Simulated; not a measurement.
Results of a calculation; reference values are marked as such.
Species: Si I. Configuration: [Ne] 3s2 3p2 (the NIST ground configuration).

Level of theory: Dirac Kohn-Sham, LDA (Slater exchange, Perdew-Wang correlation), spin-unpolarised, spherical densities, finite nucleus; open shells fill j = l - 1/2 first; Fermi nuclear charge, rms radius 3.1224 fm (a radial shooting solver on a logarithmic mesh with Libxc functionals).

Energy parts (eV):
| part | energy |
|---|---|
| total | -7859.284 |
| kinetic | 7874.448 |
| electron-nucleus | -18793.582 |
| Hartree | 3593.192 |
| exchange-correlation | -533.342 |

Orbitals (lengths in bohr, moments of r in powers of bohr; r(90%) holds 90 % of the orbital's charge):
orbital  occ.  eigenvalue (eV)  r(90%)  small-component weight
1s1/2       2        -1778.291   0.200                2.44e-03
2s1/2       2        -138.7009   0.900                3.46e-04
2p1/2       2         -95.9967   0.905                3.27e-04
2p3/2       4         -95.3502   0.908                3.25e-04
3s1/2       2         -10.8625    3.31                4.33e-05
3p1/2       2          -4.1718    4.45                2.75e-05
3p3/2       0          -4.1392    4.47                2.73e-05

The highest occupied level is 3p1/2 at -4.172 eV. The electron density at the nucleus is 1892 e/bohr^3. The density falls to 0.001 e/bohr^3 at r = 4.45 bohr. Summed over all electrons, <r^2> = 32.66 bohr^2, which gives a Langevin (diamagnetic) susceptibility term of -25.9 x 10^-6 cm^3/mol. For comparison, the ionisation energy in NIST's Atomic Spectra Database is 8.152 eV (measured). In exact Kohn-Sham theory the highest level is minus the ionisation energy, but local and semilocal functionals leave it too shallow, through self-interaction and a potential that decays too fast; potentials with the right tail come closer.

Beside tabulated values, note that spin-unpolarised runs miss the spin-polarisation part of the exchange energy of open shells.

Timing: the run behind this took 0.09 s of wall time on one thread (processor not recorded).
